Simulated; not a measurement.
Input for Ga(H)2(OH)(MeCN) (C₂H₆GaNO), SMILES N#CC.[OH][GaH2] (of its parts, which are bonded in the computed structure), neutral, multiplicity 1, PBE-D3(BJ)/def2-SVP.

Input:
```yaml
crystal:
  periodic: [false, false, false]
  atoms:
    - {symbol: Ga, position_ang: [-1.15405808, 0.25760729, 0.15688915]}
    - {symbol: H, position_ang: [-1.54522287, -0.55660119, 1.40296821]}
    - {symbol: H, position_ang: [-1.99992562, 0.25425909, -1.12535854]}
    - {symbol: O, position_ang: [-0.16179716, 1.63730476, 0.46536041]}
    - {symbol: H, position_ang: [-0.17824081, 2.57406575, 0.62219062]}
    - {symbol: C, position_ang: [3.00748558, -1.15352529, -0.41612279]}
    - {symbol: C, position_ang: [1.58832310, -1.03220661, -0.42979103]}
    - {symbol: N, position_ang: [0.44442250, -0.95724849, -0.45430887]}
    - {symbol: H, position_ang: [3.42939381, -0.28687402, 0.09322430]}
    - {symbol: H, position_ang: [3.38394671, -1.19274751, -1.43816933]}
    - {symbol: H, position_ang: [3.29441726, -2.06123557, 0.11434311]}
basis:
  gaussian:
    orbitals: def2-SVP
hamiltonian:
  xc: pbe
  dispersion: d3bj
relax: {f_tol: 0.002, max_steps: 200}
```

Program output:

```
[...]
integrals: 0.06 GiB planned
1334 factors; their error is unknown
mean field: 0.33 GiB planned
mean field -58061.11465956 eV, -2133.7066085017 hartree, gradient 1.3e-5 eV, S^2 0.000000; 0 other end points of the search recorded, 0 dependent functions left out
the calculation of the forces begins
reference -58061.11470697 eV, -2133.7066102439 hartree; 32, 32 occupied and 86, 86 virtual orbitals, 1334 factors
relax step   9: F+E_penalty+E_count = -58061.29369750 eV  Δ(F+E_penalty+E_count) = -4.296e-3 eV  max|allowed force component| = 7.158e-2 eV/Å  Δτ_max = 0.0886 Å  (29 SCF iters, accepted)
these checks for a lower state are left out or cut short: starts, cluster_reference, orbital_swaps, neighbouring_geometries, increment
integrals: 0.06 GiB planned
1334 factors; their error is unknown
mean field: 0.33 GiB planned
mean field -58061.11770995 eV, -2133.7067206017 hartree, gradient 1.5e-5 eV, S^2 0.000000; 0 other end points of the search recorded, 0 dependent functions left out
the calculation of the forces begins
reference -58061.11775789 eV, -2133.7067223632 hartree; 32, 32 occupied and 86, 86 virtual orbitals, 1334 factors
relax step  10: F+E_penalty+E_count = -58061.29559780 eV  Δ(F+E_penalty+E_count) = -1.900e-3 eV  max|allowed force component| = 8.766e-2 eV/Å  Δτ_max = 0.1147 Å  (29 SCF iters, accepted)
these checks for a lower state are left out or cut short: starts, cluster_reference, orbital_swaps, neighbouring_geometries, increment
integrals: 0.06 GiB planned
1334 factors; their error is unknown
mean field: 0.33 GiB planned
mean field -58061.11896948 eV, -2133.7067668884 hartree, gradient 7.4e-6 eV, S^2 0.000000; 0 other end points of the search recorded, 0 dependent functions left out
the calculation of the forces begins
reference -58061.11901758 eV, -2133.7067686561 hartree; 32, 32 occupied and 86, 86 virtual orbitals, 1334 factors
relax step  11: F+E_penalty+E_count = -58061.29631775 eV  Δ(F+E_penalty+E_count) = -7.199e-4 eV  max|allowed force component| = 8.971e-2 eV/Å  Δτ_max = 0.0419 Å  (30 SCF iters, accepted)
these checks for a lower state are left out or cut short: starts, cluster_reference, orbital_swaps, neighbouring_geometries, increment
integrals: 0.06 GiB planned
1334 factors; their error is unknown
mean field: 0.33 GiB planned
mean field evaluation 96: about -58061.1213 eV, gradient 4.4e-4 eV
mean field -58061.12127570 eV, -2133.7068516404 hartree, gradient 7.7e-6 eV, S^2 0.000000; 0 other end points of the search recorded, 0 dependent functions left out
the calculation of the forces begins
reference -58061.12132397 eV, -2133.7068534145 hartree; 32, 32 occupied and 86, 86 virtual orbitals, 1334 factors
relax step  12: F+E_penalty+E_count = -58061.29864748 eV  Δ(F+E_penalty+E_count) = -2.330e-3 eV  max|allowed force component| = 3.870e-2 eV/Å  Δτ_max = 0.0549 Å  (30 SCF iters, accepted)
these checks for a lower state are left out or cut short: starts, cluster_reference, orbital_swaps, neighbouring_geometries, increment
integrals: 0.06 GiB planned
1334 factors; their error is unknown
mean field: 0.33 GiB planned
mean field -58061.12241313 eV, -2133.7068934402 hartree, gradient 8.6e-6 eV, S^2 0.000000; 0 other end points of the search recorded, 0 dependent functions left out
the calculation of the forces begins
reference -58061.12246145 eV, -2133.7068952160 hartree; 32, 32 occupied and 86, 86 virtual orbitals, 1334 factors
relax step  13: F+E_penalty+E_count = -58061.29941645 eV  Δ(F+E_penalty+E_count) = -7.690e-4 eV  max|allowed force component| = 4.554e-2 eV/Å  Δτ_max = 0.0515 Å  (30 SCF iters, accepted)
these checks for a lower state are left out or cut short: starts, cluster_reference, orbital_swaps, neighbouring_geometries, increment
integrals: 0.06 GiB planned
1334 factors; their error is unknown
mean field: 0.33 GiB planned
mean field -58061.12295631 eV, -2133.7069134016 hartree, gradient 8.0e-6 eV, S^2 0.000000; 0 other end points of the search recorded, 0 dependent functions left out
the calculation of the forces begins
reference -58061.12300462 eV, -2133.7069151772 hartree; 32, 32 occupied and 86, 86 virtual orbitals, 1334 factors
relax step  14: F+E_penalty+E_count = -58061.29964451 eV  Δ(F+E_penalty+E_count) = -2.281e-4 eV  max|allowed force component| = 6.643e-2 eV/Å  Δτ_max = 0.0449 Å  (30 SCF iters, accepted)
these checks for a lower state are left out or cut short: starts, cluster_reference, orbital_swaps, neighbouring_geometries, increment
integrals: 0.06 GiB planned
1334 factors; their error is unknown
mean field: 0.33 GiB planned
mean field -58061.12303650 eV, -2133.7069163486 hartree, gradient 7.5e-6 eV, S^2 0.000000; 0 other end points of the search recorded, 0 dependent functions left out
the calculation of the forces begins
reference -58061.12308480 eV, -2133.7069181236 hartree; 32, 32 occupied and 86, 86 virtual orbitals, 1334 factors
relax step  15: F+E_penalty+E_count = -58061.29975317 eV  Δ(F+E_penalty+E_count) = -1.087e-4 eV  max|allowed force component| = 4.375e-2 eV/Å  Δτ_max = 0.0109 Å  (31 SCF iters, accepted)
these checks for a lower state are left out or cut short: starts, cluster_reference, orbital_swaps, neighbouring_geometries, increment
integrals: 0.06 GiB planned
1334 factors; their error is unknown
mean field: 0.33 GiB planned
mean field -58061.12306130 eV, -2133.7069172601 hartree, gradient 2.1e-5 eV, S^2 0.000000; 0 other end points of the search recorded, 0 dependent functions left out
the calculation of the forces begins
reference -58061.12310958 eV, -2133.7069190344 hartree; 32, 32 occupied and 86, 86 virtual orbitals, 1334 factors
relax step  16: F+E_penalty+E_count = -58061.29981400 eV  Δ(F+E_penalty+E_count) = -6.083e-5 eV  max|allowed force component| = 6.234e-3 eV/Å  Δτ_max = 0.0050 Å  (23 SCF iters, accepted)
these checks for a lower state are left out or cut short: starts, cluster_reference, orbital_swaps, neighbouring_geometries, increment
integrals: 0.06 GiB planned
1334 factors; their error is unknown
mean field: 0.33 GiB planned
mean field evaluation 128: about -58061.1231 eV, gradient 1.3e-1 eV
mean field -58061.12309844 eV, -2133.7069186250 hartree, gradient 7.6e-6 eV, S^2 0.000000; 0 other end points of the search recorded, 0 dependent functions left out
the calculation of the forces begins
reference -58061.12314670 eV, -2133.7069203986 hartree; 32, 32 occupied and 86, 86 virtual orbitals, 1334 factors
relax step  17: F+E_penalty+E_count = -58061.29983872 eV  Δ(F+E_penalty+E_count) = -2.472e-5 eV  max|allowed force component| = 1.433e-2 eV/Å  Δτ_max = 0.0084 Å  (31 SCF iters, accepted)
these checks for a lower state are left out or cut short: starts, cluster_reference, orbital_swaps, neighbouring_geometries, increment
integrals: 0.06 GiB planned
1334 factors; their error is unknown
mean field: 0.33 GiB planned
mean field -58061.12315234 eV, -2133.7069206059 hartree, gradient 7.6e-6 eV, S^2 0.000000; 0 other end points of the search recorded, 0 dependent functions left out
the calculation of the forces begins
reference -58061.12320059 eV, -2133.7069223788 hartree; 32, 32 occupied and 86, 86 virtual orbitals, 1334 factors
relax step  18: F+E_penalty+E_count = -58061.29985109 eV  Δ(F+E_penalty+E_count) = -1.237e-5 eV  max|allowed force component| = 1.334e-2 eV/Å  Δτ_max = 0.0101 Å  (31 SCF iters, accepted)
these checks for a lower state are left out or cut short: starts, cluster_reference, orbital_swaps, neighbouring_geometries, increment
integrals: 0.06 GiB planned
1334 factors; their error is unknown
mean field: 0.33 GiB planned
mean field -58061.12315827 eV, -2133.7069208236 hartree, gradient 1.4e-5 eV, S^2 0.000000; 0 other end points of the search recorded, 0 dependent functions left out
the calculation of the forces begins
reference -58061.12320650 eV, -2133.7069225960 hartree; 32, 32 occupied and 86, 86 virtual orbitals, 1334 factors
relax step  19: F+E_penalty+E_count = -58061.29985644 eV  Δ(F+E_penalty+E_count) = -5.355e-6 eV  max|allowed force component| = 5.448e-3 eV/Å  Δτ_max = 0.0060 Å  (23 SCF iters, accepted)
these checks for a lower state are left out or cut short: starts, cluster_reference, orbital_swaps, neighbouring_geometries, increment
integrals: 0.06 GiB planned
1334 factors; their error is unknown
mean field: 0.33 GiB planned
mean field -58061.12317052 eV, -2133.7069212740 hartree, gradient 1.8e-5 eV, S^2 0.000000; 0 other end points of the search recorded, 0 dependent functions left out
the calculation of the forces begins
reference -58061.12321876 eV, -2133.7069230464 hartree; 32, 32 occupied and 86, 86 virtual orbitals, 1334 factors
relax step  20: F+E_penalty+E_count = -58061.29986082 eV  Δ(F+E_penalty+E_count) = -4.377e-6 eV  max|allowed force component| = 4.044e-3 eV/Å  Δτ_max = 0.0013 Å  (21 SCF iters, accepted)
these checks for a lower state are left out or cut short: starts, cluster_reference, orbital_swaps, neighbouring_geometries, increment
integrals: 0.06 GiB planned
1334 factors; their error is unknown
mean field: 0.33 GiB planned
mean field -58061.12318590 eV, -2133.7069218389 hartree, gradient 2.0e-5 eV, S^2 0.000000; 0 other end points of the search recorded, 0 dependent functions left out
the calculation of the forces begins
reference -58061.12323413 eV, -2133.7069236114 hartree; 32, 32 occupied and 86, 86 virtual orbitals, 1334 factors
relax step  21: F+E_penalty+E_count = -58061.29986326 eV  Δ(F+E_penalty+E_count) = -2.433e-6 eV  max|allowed force component| = 3.757e-3 eV/Å  Δτ_max = 0.0019 Å  (22 SCF iters, accepted)
these checks for a lower state are left out or cut short: starts, cluster_reference, orbital_swaps, neighbouring_geometries, increment
integrals: 0.06 GiB planned
1334 factors; their error is unknown
mean field: 0.33 GiB planned
mean field evaluation 160: about -58061.1232 eV, gradient 3.1e-5 eV
mean field -58061.12317337 eV, -2133.7069213784 hartree, gradient 7.6e-6 eV, S^2 0.000000; 0 other end points of the search recorded, 0 dependent functions left out
the calculation of the forces begins
reference -58061.12322159 eV, -2133.7069231507 hartree; 32, 32 occupied and 86, 86 virtual orbitals, 1334 factors
relax step  22: F+E_penalty+E_count = -58061.29986423 eV  Δ(F+E_penalty+E_count) = -9.791e-7 eV  max|allowed force component| = 3.196e-4 eV/Å  Δτ_max = 0.0015 Å  (22 SCF iters, accepted)
integrals: 0.06 GiB planned
1334 factors; their error is unknown
mean field: 0.33 GiB planned
mean field -58061.12317337 eV, -2133.7069213784 hartree, gradient 7.5e-6 eV, S^2 0.000000; 1 other end points of the search recorded, 0 dependent functions left out
the calculation of the forces begins
reference -58061.12322159 eV, -2133.7069231507 hartree; 32, 32 occupied and 86, 86 virtual orbitals, 1334 factors
Total energy: -58061.29991246 eV, -2133.7134164204 hartree
Atom 0 at    -1.277185     0.339285     0.264415 Å, force     0.000068     0.000093    -0.000320 eV/Å
Atom 1 at    -1.609837    -0.705321     1.399996 Å, force     0.000100    -0.000110     0.000096 eV/Å
Atom 2 at    -1.898112     0.352342    -1.195688 Å, force    -0.000211    -0.000007     0.000033 eV/Å
Atom 3 at    -0.705318     1.939777     0.949199 Å, force    -0.000005    -0.000202     0.000218 eV/Å
Atom 4 at    -0.707169     2.624634     0.257132 Å, force     0.000066     0.000203    -0.000144 eV/Å
Atom 5 at     3.178214    -1.333173    -0.492889 Å, force    -0.000130     0.000048     0.000036 eV/Å
Atom 6 at     1.806881    -0.875360    -0.363302 Å, force     0.000267    -0.000182    -0.000149 eV/Å
Atom 7 at     0.707702    -0.502407    -0.252191 Å, force    -0.000300     0.000195     0.000183 eV/Å
Atom 8 at     3.868101    -0.585766    -0.053013 Å, force     0.000012     0.000021     0.000028 eV/Å
Atom 9 at     3.436207    -1.474660    -1.561063 Å, force     0.000114    -0.000047    -0.000003 eV/Å
Atom 10 at     3.309261    -2.296554     0.038628 Å, force     0.000019    -0.000012     0.000023 eV/Å
Dipole moment:     1.332701    -0.521196    -0.515909 e Å
```

The calculation finished and met its thresholds.

Cost: roughly 2.2 core-minutes.
